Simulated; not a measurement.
## Cost against result

Saddle point of CH3BBrClO, closed shell (CH₃BBrClO ([CH3][O][B]([Cl])[Br]) → CH₂BClO ([Cl][B]1[CH2][O]1) + HBr; bonds formed: B1–C4, Br2–H5; bonds broken: B1–Br2, C4–H5), PBE0-D4/def2-TZVP structure:

```
8
angstrom
B -0.5122 -0.5492 0.1994
Br 1.6927 -1.3590 0.8956
O -0.6251 -0.4285 -1.1360
C -0.0502 0.7732 -0.5475
H 0.8950 0.0101 0.5896
Cl -1.5996 -1.0713 1.4432
H -0.7358 1.6164 -0.5004
H 0.9352 1.0083 -0.9440
```

Barriers are electronic and count from the start structure reached by relaxing down the imaginary mode.

Computed with an electronic-structure code (basis: as named in each row); correlated methods freeze the cores. Filled d shells of the heavier atoms are correlated. The def2 sets are not built for correlating such inner shells, so the correlated values are less sure here. B3LYP uses VWN-RPA correlation. Extrapolation: Hartree–Fock as exp(−7.88 √X), correlation as X^−2.97.

Times are rough, for one single point on 8 threads of a shared host (Intel Xeon 6975P-C).

The estimate by CCSD(T) at an estimated basis limit (MP2 extrapolated from triple and quadruple zeta, plus CCSD(T) − MP2 in triple zeta) is 78.14 kcal/mol.

```json
{"method": "HF", "basis": "STO-3G", "time (s)": "under 1", "barrier (kcal/mol)": "131.27", "method less estimate": "53.12"}
{"method": "PBE-D4", "basis": "STO-3G", "time (s)": "under 1", "barrier (kcal/mol)": "93.27", "method less estimate": "15.12"}
{"method": "SPW92", "basis": "def2-SVP", "time (s)": "under 1", "barrier (kcal/mol)": "63.78", "method less estimate": "-14.36"}
{"method": "PBE-D4", "basis": "def2-SVP", "time (s)": "under 1", "barrier (kcal/mol)": "66.47", "method less estimate": "-11.67"}
{"method": "B3LYP-D4", "basis": "6-31G", "time (s)": "under 1", "barrier (kcal/mol)": "89.10", "method less estimate": "10.96"}
{"method": "PBE0-D4", "basis": "def2-SVP", "time (s)": "under 1", "barrier (kcal/mol)": "73.31", "method less estimate": "-4.83"}
{"method": "SPW92", "basis": "def2-TZVPP", "time (s)": "under 1", "barrier (kcal/mol)": "63.72", "method less estimate": "-14.42"}
{"method": "PBE-D4", "basis": "def2-TZVPP", "time (s)": "under 1", "barrier (kcal/mol)": "66.13", "method less estimate": "-12.02"}
{"method": "BLYP-D4", "basis": "def2-TZVPP", "time (s)": "under 1", "barrier (kcal/mol)": "71.43", "method less estimate": "-6.71"}
{"method": "PBE0-D4", "basis": "def2-TZVPP", "time (s)": "1", "barrier (kcal/mol)": "72.42", "method less estimate": "-5.72"}
{"method": "r2SCAN-D4", "basis": "def2-TZVPP", "time (s)": "1", "barrier (kcal/mol)": "71.21", "method less estimate": "-6.93"}
{"method": "B3LYP-D4", "basis": "def2-TZVPP", "time (s)": "1", "barrier (kcal/mol)": "76.32", "method less estimate": "-1.82"}
{"method": "BHLYP-D4", "basis": "def2-TZVPP", "time (s)": "1", "barrier (kcal/mol)": "84.15", "method less estimate": "6.01"}
{"method": "wB97M-V", "basis": "def2-SVP", "time (s)": "1", "barrier (kcal/mol)": "77.11", "method less estimate": "-1.03"}
{"method": "CAM-B3LYP-D4", "basis": "def2-TZVPP", "time (s)": "2", "barrier (kcal/mol)": "79.42", "method less estimate": "1.28"}
{"method": "RPA on PBE", "basis": "def2-TZVPP", "time (s)": "2", "barrier (kcal/mol)": "76.91", "method less estimate": "-1.23"}
{"method": "r2SCAN0-D4", "basis": "def2-TZVPP", "time (s)": "2", "barrier (kcal/mol)": "75.50", "method less estimate": "-2.64"}
{"method": "PBE-QIDH", "basis": "def2-TZVPP", "time (s)": "2", "barrier (kcal/mol)": "77.07", "method less estimate": "-1.07"}
{"method": "CCSD(T)", "basis": "def2-SVP", "time (s)": "2", "barrier (kcal/mol)": "80.68", "method less estimate": "2.54"}
{"method": "B2PLYP", "basis": "def2-TZVPP", "time (s)": "2", "barrier (kcal/mol)": "77.82", "method less estimate": "-0.32"}
{"method": "B97M-V", "basis": "def2-TZVPP", "time (s)": "2", "barrier (kcal/mol)": "74.74", "method less estimate": "-3.40"}
{"method": "wB97X-V", "basis": "def2-TZVPP", "time (s)": "2", "barrier (kcal/mol)": "78.21", "method less estimate": "0.07"}
{"method": "wB97M-V", "basis": "def2-TZVPP", "time (s)": "3", "barrier (kcal/mol)": "76.81", "method less estimate": "-1.33"}
{"method": "MP2", "basis": "def2-QZVPP", "time (s)": "6", "barrier (kcal/mol)": "76.42", "method less estimate": "-1.73"}
{"method": "CCSD(T)", "basis": "def2-TZVPP", "time (s)": "21", "barrier (kcal/mol)": "78.20", "method less estimate": "0.06"}
```

All methods are single points on the PBE0-D4 structures.

The T1 diagnostic stays at or below 0.012.

Labels in which every atom is bracketed show which atoms are joined, not bond orders.
